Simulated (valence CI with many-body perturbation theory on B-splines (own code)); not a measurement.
Energy levels of Fm⁷⁸⁺

Level of theory: valence CI with perturbative core correlation (CI+MBPT): four valence electrons over a frozen Dirac-Fock core [Ar], radial functions for each j: 9 s, 9 p, 10 d, 8 f, 5 g, 3 h, 1 i, with the one-electron correlation potential Σ1 (screened to all orders), the two-electron term Σ2, the three-electron term Σ3, Breit, model QED; selected single and double excitations, second order for the rest (own B-spline code, finite nucleus).

No measured spectrum was set against this ion. As an estimate, large intervals hold to a few tenths of a per cent, small ones and those within an open d or f shell to about a per cent. Only levels of the ground parity were solved; by the run's estimate the other parity begins above the list, which can be wrong where configurations are misplaced.

Levels 1 to 5 of 5, with energies above the lowest level, (3d3/2^4) J=0. "Leading %" is the weight of the configuration and term that name the level; weights of strongly mixed levels are sums over their largest components and can fall short. In the jj column 3d3/2^4 stands for four electrons in 3d with j = 3/2. Lifetimes count E1, E2, E3, M1 and M2 decay at the calculated energies, and are blank where another channel may lead or the interval is too uncertain; long ones can be off by a factor of two.

| No. | Configuration | Term | J | E (cm⁻¹) | Leading % | Lifetime | g | Second component | Leading jj |
| --- | --- | --- | --- | --- | --- | --- | --- | --- | --- |
| 1 | 3d4 | 3P | 0 | 0 | 62 |  |  | 21 % 3d4 5D | 3d3/2^4 (100 %) |
| 2 | 3d4 | 5D | 1 | 2308600 | 51 | 3.67 ns | 1.479 | 49 % 3d4 3P | 3d3/2^3 3d5/2 (100 %) |
| 3 | 3d4 | 1G | 4 | 2427700 | 28 |  | 1.032 | 27 % 3d4 3F | 3d3/2^3 3d5/2 (100 %) |
| 4 | 3d4 | 1D | 2 | 2496800 | 22 | 4.50 μs | 1.149 | 21 % 3d4 5D | 3d3/2^3 3d5/2 (100 %) |
| 5 | 3d4 | 3F | 3 | 2529800 | 32 |  | 1.070 | 20 % 3d4 3G | 3d3/2^3 3d5/2 (100 %) |

The ionisation energy to 3d3 2D_3/2 of the next ion comes out as 10663 eV (NIST: 10660 ± 120 eV (theoretical)). All 5 levels together are meant to be complete up to 2631000 cm⁻¹.

Timing: the calculation behind this took 26 s (wall time) on one thread of AMD EPYC 9R45 (Zen 5). The host was shared with other jobs, which can slow a run.
